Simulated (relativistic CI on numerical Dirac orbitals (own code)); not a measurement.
**Electric-dipole transitions in Ds104+**

Computed by Dirac-Coulomb-Breit CI, orbitals from a KLI potential per configuration, a model potential for QED, unscaled Slater integrals (own radial code, finite nucleus).

Configuration list (outside the closed core 1s2): 2s²2p², 2s2p³, 2p⁴, 2s²2p3s, 2s²2p3p, 2s²2p3d, 2p³3s, 2p³3p, 2s2p²3s, 2p³3d, 2s2p²3p, 2s²2p4s, 2s²2p4p, 2s²3s², 2s2p²3d, 2s²2p4d. Levels of other configurations are missing.

| λ vac (Å) | Lower | Upper | A (s⁻¹) | gf | Branching (%) |
| --- | --- | --- | --- | --- | --- |
| 0.3829 | 2s²2p² ¹D2 [3] | 2s²2p3d ³F°3 [80] | 8.92e+15 | 1.37e+00 | 94.7 |
| 0.3847 | 2s2p³ ³P°2 [4] | 2s2p²3d ³D2 [97] | 9.59e+15 | 1.06e+00 | 84.7 |
| 0.3848 | 2s2p³ ¹P°1 [5] | 2s2p²3d ³F2 [108] | 1.14e+16 | 1.27e+00 | 87.3 |
| 0.3849 | 2s2p³ ³P°2 [4] | 2s2p²3d ³D3 [96] | 9.77e+15 | 1.52e+00 | 91.8 |
| 0.3849 | 2s²2p² ³P0 [1] | 2s²2p3d ³D°1 [31] | 1.18e+16 | 7.86e-01 | 89.2 |
| 0.5449 | 2s²2p² ³P2 [6] | 2s²2p3d ³D°3 [113] | 1.28e+16 | 4.00e+00 | 99.8 |
| 0.5454 | 2s²2p² ³P2 [6] | 2s²2p3d ¹D°2 [112] | 5.68e+15 | 1.27e+00 | 99.5 |
| 0.5465 | 2s2p³ ⁵S°2 [8] | 2s2p²3d ³F3 [120] | 9.68e+15 | 3.03e+00 | 92.3 |
| 0.5467 | 2s2p³ ³D°3 [9] | 2s2p²3d ³F4 [124] | 1.01e+16 | 4.06e+00 | 98.9 |
| 0.5467 | 2s2p³ ³D°3 [9] | 2s2p²3d ³D3 [123] | 5.88e+15 | 1.85e+00 | 73.0 |
| 0.5467 | 2s²2p² ³P1 [2] | 2s²2p3d ³P°2 [37] | 7.13e+15 | 1.60e+00 | 89.8 |
| 0.5470 | 2s²2p² ¹D2 [3] | 2s²2p3d ³F°3 [36] | 7.90e+15 | 2.48e+00 | 99.9 |
| 0.5470 | 2s²2p² ¹S0 [7] | 2s²2p3d ¹P°1 [114] | 7.98e+15 | 1.07e+00 | 90.8 |
| 0.5475 | 2s2p³ ³S°1 [12] | 2s2p²3d ³P2 [136] | 9.78e+15 | 2.20e+00 | 78.0 |
| 0.5475 | 2s2p³ ¹D°2 [11] | 2s2p²3d ¹F3 [135] | 1.08e+16 | 3.40e+00 | 89.9 |
| 0.5476 | 2s2p³ ³P°2 [4] | 2s2p²3d ³D3 [38] | 7.92e+15 | 2.49e+00 | 99.9 |
| 0.5488 | 2p⁴ ³P2 [14] | 2p³3d ³D°3 [141] | 1.27e+16 | 4.02e+00 | 93.1 |
| 0.5510 | 2s2p³ ¹P°1 [5] | 2s2p²3d ³D2 [39] | 7.12e+15 | 1.62e+00 | 88.0 |
| 1.1359 | 2s²2p² ³P1 [2] | 2s2p³ ³S°1 [12] | 1.39e+15 | 8.04e-01 | 92.7 |
| 1.1372 | 2s²2p² ¹D2 [3] | 2s2p³ ¹D°2 [11] | 1.39e+15 | 1.34e+00 | 91.9 |

Terms are leading LS components. Brackets give the number of a level in order of energy, since labels repeat. The list gives strong lines, with weight on those to low levels, without lines whose two gauges differ by over a factor of 2.5, among the lowest 146 of 263 levels, so that lines to higher ones, which can be the strongest, are missing. Levels whose partners in the same complex of configurations lie outside the list can be far off, and so can their lines. Rates are taken at the computed energies, electric ones in the length gauge.

At this charge energies of transitions that change n are usually good to better than 1 %, and those within a shell (Δn = 0) to a few per cent.

LS names give the leading component of a level, which can be under half, so a name can repeat, a term be missing and a line seem to break the LS rules.

Run time: the calculation behind this took 0.64 s of wall time on one thread (processor not recorded).
